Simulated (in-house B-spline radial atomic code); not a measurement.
Es⁶⁺. Computed with a B-spline radial atomic code. Model: all-electron spherical atom, spin shells full or empty, radial basis limit, no spin-orbit coupling, Breit or QED, empty-state partial waves extrapolated as (l+1/2)^-4, RPA, G0W0 and static COHSEX of the highest shell as one setting changes (uncorrelated shells keep exact exchange).

Empty levels are discrete states of a finite basis, so the steps are uneven.

Without the two-electron picture change, core correlation of heavy ions comes too large.

Given: element Es; charge 6; filled core Rn; hamiltonian one-electron scalar X2C; mean-field start PBE; highest l of empty states 9; nuclear rms radius 5.8505 fm; lowest nl shells left uncorrelated 12; highest mean-field shell 5f up; box radius 9.29 bohr.

Shell: 5f 7 0 (electrons up and down).

```
highest empty level kept (hartree)  RPA correlation energy (hartree)  G0W0 level (eV)  G0W0 minus most complete (meV)  COHSEX level (eV)  linearised minus solved G0W0 (meV)
                             16.33                           -1.4396           -97.26                             671            -100.34                              -152.6
                             32.67                           -1.6112          -97.603                           328.4            -101.49                                -173
                             57.17                           -1.7133            -97.8                           131.1            -102.22                              -186.8
                                98                           -1.7587          -97.888                            43.1            -102.56                              -193.2
                            163.33                           -1.7728          -97.916                            15.6            -102.68                              -195.2
                               294                           -1.7798          -97.927                             4.5            -102.72                                -196
                               490                           -1.7812          -97.929                             2.3            -102.73                              -196.2
                               980                                 ?                ?                               ?                  ?                                   ?
                              1960                                 ?                ?                               ?                  ?                                   ?
                            4083.3                           -1.7827          -97.931                               0            -102.75                              -196.4
                              9800                           -1.7827          -97.931                               0            -102.75                              -196.4
                             32667                           -1.7827          -97.931                               0            -102.75                              -196.4
```

Task: What follows for highest empty level kept = 980?

Result: RPA correlation energy -1.7823 hartree; G0W0 level -97.931 eV; G0W0 minus most complete 0.5 meV; COHSEX level -102.74 eV; linearised minus solved G0W0 -196.3 meV.

Task: What follows for highest empty level kept = 1960?

Result: RPA correlation energy -1.7826 hartree; G0W0 level -97.931 eV; G0W0 minus most complete 0.1 meV; COHSEX level -102.75 eV; linearised minus solved G0W0 -196.4 meV.

Timing: 12 timed runs behind this took 1.7 to 2.3 s of wall time each (median 2 s), on one thread of Arm Neoverse V1. The hosts were shared with other jobs.
